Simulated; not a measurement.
## Relative stability

The two ends of one reaction step of CH6F2Si2, singlet (PBE0-D4/def2-TZVP).

A:

```xyz
11
angstrom
Si -0.5790 -0.8798 -0.2538
Si 1.2416 1.6850 -1.8204
H -0.3934 0.2014 -1.2937
F 1.5414 1.8505 -0.2429
F 2.2349 0.4670 -2.1607
H 0.5807 -1.7962 -0.3853
H -1.8273 -1.5960 -0.6262
C -0.6844 -0.1026 1.4350
H -1.5457 0.5652 1.5033
H 0.2177 0.4767 1.6405
H -0.7864 -0.8713 2.2044
```

B:

```
11
angstrom
Si -0.5740 -0.6185 -0.2644
Si 1.1845 0.6206 -1.1947
H 2.5378 0.3509 -0.6473
F 0.9055 2.1779 -0.9766
F 1.2643 0.3813 -2.7693
H -0.2545 -2.0623 -0.4444
H -1.8137 -0.3149 -1.0303
C -0.7795 -0.1985 1.5509
H -0.9987 0.8636 1.6777
H 0.1290 -0.4286 2.1117
H -1.6006 -0.7717 1.9867
```

Computed with an electronic-structure code (basis: def2-TZVPP); correlated methods freeze the cores. B3LYP uses VWN-RPA correlation.

Q: Which structure is lower at CCSD(T), and by how much? (To be estimated.)

A: By the calculation: B, by 1.228 eV (electronic energy, against the other). By their contacts, A is a complex of CH₆Si ([CH3][SiH3]) + SiF₂ and B is CH₆F₂Si₂ ([CH3][SiH2][SiH]([F])[F]).

All methods give the same order:

```tsv
method	E(B) − E(A) (eV)
SPW92	-1.239
PBE-D4	-1.165
BLYP-D4	-0.972
r2SCAN-D4	-1.349
B97M-V	-1.218
PBE0-D4	-1.324
B3LYP-D4	-1.121
r2SCAN0-D4	-1.413
BHLYP-D4	-1.280
CAM-B3LYP-D4	-1.183
wB97X-V	-1.314
wB97M-V	-1.059
B2PLYP	-1.189
PBE-QIDH	-1.423
RPA on PBE	-1.132
HF	-1.365
MP2	-1.306
CCSD	-1.245
CCSD(T)	-1.228
```

No T1 diagnostic of these runs exceeds 0.014.

Labels in which every atom is bracketed show which atoms are joined, not bond orders.

For scale, one of the runs: CCSD(T)/def2-TZVPP, 261 basis functions, launched by `dft run in.yaml --threads 8 --pin off --events-out ev --progress --plain --max-ram 19148MiB`. Hardware: 8 CPU threads of an Intel Xeon Platinum 8488C, shared host. Wall time 80 s; peak host memory 6.2 GiB.
